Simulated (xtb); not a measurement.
xtb input (GFN2-xTB):

```bash
xtb mol.xyz --gfn 2 --ohess tight --chrg 0 --uhf 2
```
mol.xyz:
```
6

B     -0.47655367    -0.02830159    -0.13602921
H     -1.07250809    -0.46679065     0.77661277
H     -0.86995705     1.08504672    -0.47890511
H     -0.51362183    -0.79933958    -1.08212908
O      2.03078841     0.12291361     0.58629756
C      0.89098962     0.06716744     0.27983361
```

Output:

```
-----------------------------------------------------------
     |                   =====================                   |
     |                           x T B                           |
     |                   =====================                   |
     |                         S. Grimme                         |
     |          Mulliken Center for Theoretical Chemistry        |
     |                    University of Bonn                     |
      -----------------------------------------------------------

   xtb is free software: you can redistribute it and/or modify it under
   the terms of the GNU Lesser General Public License as published by
   the Free Software Foundation, either version 3 of the License, or
   (at your option) any later version.

   xtb is distributed in the hope that it will be useful,
   but WITHOUT ANY WARRANTY; without even the implied warranty of
   MERCHANTABILITY or FITNESS FOR A PARTICULAR PURPOSE.  See the
   GNU Lesser General Public License for more details.

   Cite this work as:
   * C. Bannwarth, E. Caldeweyher, S. Ehlert, A. Hansen, P. Pracht,
     J. Seibert, S. Spicher, S. Grimme, WIREs Comput. Mol. Sci., 2020, 11,
     e01493. DOI: 10.1002/wcms.1493

   for GFN2-xTB:
   * C. Bannwarth, S. Ehlert and S. Grimme., J. Chem. Theory Comput., 2019,
     15, 1652-1671. DOI: 10.1021/acs.jctc.8b01176
   for GFN1-xTB:
   * S. Grimme, C. Bannwarth, P. Shushkov, J. Chem. Theory Comput., 2017,
     13, 1989-2009. DOI: 10.1021/acs.jctc.7b00118
   for GFN0-xTB:
   * P. Pracht, E. Caldeweyher, S. Ehlert, S. Grimme, ChemRxiv, 2019, preprint.
     DOI: 10.26434/chemrxiv.8326202.v1
   for GFN-FF:
   * S. Spicher and S. Grimme, Angew. Chem. Int. Ed., 2020, 59, 15665-15673.
     DOI: 10.1002/anie.202004239

   for ALPB and GBSA implicit solvation:
   * S. Ehlert, M. Stahn, S. Spicher, S. Grimme, J. Chem. Theory Comput.,
     2021, 17, 4250-4261. DOI: 10.1021/acs.jctc.1c00471

   for ddCOSMO and CPCM-X implicit solvation:
   * M. Stahn, S. Ehlert, S. Grimme, J. Phys. Chem. A,
     2023, XX, XXXX-XXXX. DOI: 10.1021/acs.jpca.3c04382

   for DFT-D4:
   * E. Caldeweyher, C. Bannwarth and S. Grimme, J. Chem. Phys., 2017,
     147, 034112. DOI: 10.1063/1.4993215
   * E. Caldeweyher, S. Ehlert, A. Hansen, H. Neugebauer, S. Spicher,
     C. Bannwarth and S. Grimme, J. Chem. Phys., 2019, 150, 154122.
     DOI: 10.1063/1.5090222
   * E. Caldeweyher, J.-M. Mewes, S. Ehlert and S. Grimme, Phys. Chem. Chem. Phys.
     2020, 22, 8499-8512. DOI: 10.1039/D0CP00502A

   for sTDA-xTB:
   * S. Grimme and C. Bannwarth, J. Chem. Phys., 2016, 145, 054103.
     DOI: 10.1063/1.4959605

   in the mass-spec context:
   * V. Asgeirsson, C. Bauer and S. Grimme, Chem. Sci., 2017, 8, 4879.
[...]

           -------------------------------------------------
          |                Geometry Summary                 |
           -------------------------------------------------

      molecular mass/u    :       41.8449911
   center of mass at/Å    :        0.8346143       0.0904933       0.2774901
  moments of inertia/u·Å² :        0.6688066E+01   0.5363166E+02   0.5559725E+02
rotational constants/cm⁻¹ :        0.2520554E+01   0.3143224E+00   0.3032098E+00

 * 3 selected distances

     #   Z          #   Z                                           value/Å
     1   5 B        2   1 H                                       1.1947005 (min)
     1   5 B        3   1 H                                       1.1954528
     1   5 B        4   1 H                                       1.2070982 (max)

 * 1 distinct bonds (by element types)

   Z      Z             #   av. dist./Å        max./Å        min./Å
   1 H    5 B           3     1.1990838     1.2070982     1.1947005

           -------------------------------------------------
          |               Frequency Printout                |
           -------------------------------------------------
 projected vibrational frequencies (cm⁻¹)
eigval :       -0.00    -0.00    -0.00     0.00     0.00     0.00
eigval :      226.94   334.34   546.40   699.83   813.60   932.87
eigval :     1009.42  1113.10  1872.56  2188.67  2339.43  2403.55
 reduced masses (amu)
   1: 12.54   2: 11.72   3:  9.06   4:  7.99   5: 11.31   6: 12.14   7:  5.74   8:  9.77
   9:  4.80  10:  4.56  11:  8.60  12:  5.70  13:  1.70  14:  1.33  15: 13.57  16:  1.74
  17:  1.17  18:  2.08
 IR intensities (km·mol⁻¹)
   1:  3.03   2:  1.51   3:  1.15   4:  0.39   5:  4.78   6:  0.34   7:  0.05   8:  2.31
   9:155.01  10: 59.39  11: 21.94  12: 41.66  13:  7.65  14: 47.01  15:268.65  16: 10.25
  17: 17.35  18: 39.77
 Raman intensities (Ä⁴*amu⁻¹)
   1:  0.00   2:  0.00   3:  0.00   4:  0.00   5:  0.00   6:  0.00   7:  0.00   8:  0.00
   9:  0.00  10:  0.00  11:  0.00  12:  0.00  13:  0.00  14:  0.00  15:  0.00  16:  0.00
  17:  0.00  18:  0.00
 output can be read by thermo (or use thermo option).
 writing <g98.out> molden fake output.
 recommended (thermochemical) frequency scaling factor: 1.0
Molecule has the following symmetry elements: (sigma)
It seems to be the Cs point group
Note: The following floating-point exceptions are signalling: IEEE_DENORMAL
normal termination of xtb
           -------------------------------------------------
          |             Thermodynamic Functions             |
           -------------------------------------------------

cs  symmetry found (for desy threshold:  0.10E+00) used in thermo

          ...................................................
          :                      SETUP                      :
          :.................................................:
          :  # frequencies                          12      :
          :  # imaginary freq.                       0      :
          :  linear?                             false      :
          :  only rotor calc.                    false      :
          :  symmetry                               cs      :
          :  rotational number                       1      :
          :  scaling factor                  1.0000000      :
          :  rotor cutoff                   50.0000000 cm⁻¹ :
          :  imag. cutoff                  -20.0000000 cm⁻¹ :
          :.................................................:

    mode    ω/cm⁻¹     T·S(HO)/kcal·mol⁻¹    T·S(FR)/kcal·mol⁻¹   T·S(vib)
   ------------------------------------------------------------------------
       1    226.94    -0.56738 ( 99.76%)    -0.60786 (  0.24%)    -0.56747
   ------------------------------------------------------------------------

   temp. (K)  partition function   enthalpy   heat capacity  entropy
                                   cal/mol     cal/K/mol   cal/K/mol   J/K/mol
 298.15  VIB   2.19                  869.944      7.134      4.472
         ROT  0.108E+05              888.752      2.981     21.435
         INT  0.236E+05             1758.696     10.115     25.907
         TR   0.262E+27             1481.254      4.968     37.104
         TOT                        3239.9500    15.0829    63.0116   263.6404

       T/K    H(0)-H(T)+PV         H(T)/Eh          T*S/Eh         G(T)/Eh
   ------------------------------------------------------------------------
    298.15    0.516319E-02    0.381527E-01    0.299388E-01    0.821383E-02
   ------------------------------------------------------------------------

         :::::::::::::::::::::::::::::::::::::::::::::::::::::
         ::                  THERMODYNAMIC                  ::
         :::::::::::::::::::::::::::::::::::::::::::::::::::::
         :: total free energy          -8.786926936897 Eh   ::
         ::.................................................::
         :: total energy               -8.795140762536 Eh   ::
         :: zero point energy           0.032989470653 Eh   ::
         :: G(RRHO) w/o ZPVE           -0.024775645014 Eh   ::
         :: G(RRHO) contrib.            0.008213825639 Eh   ::
         :::::::::::::::::::::::::::::::::::::::::::::::::::::

optimized geometry written to: xtbopt.xyz

           -------------------------------------------------
          | TOTAL ENERGY               -8.795140762536 Eh   |
          | TOTAL ENTHALPY             -8.756988102959 Eh   |
          | TOTAL FREE ENERGY          -8.786926936897 Eh   |
          | GRADIENT NORM               0.000314898944 Eh/α |
          | HOMO-LUMO GAP               1.282035115500 eV   |
           -------------------------------------------------

------------------------------------------------------------------------
------------------------------------------------------------------------
 total:
 SCF:
 ANC optimizer:
 analytical hessian:
```
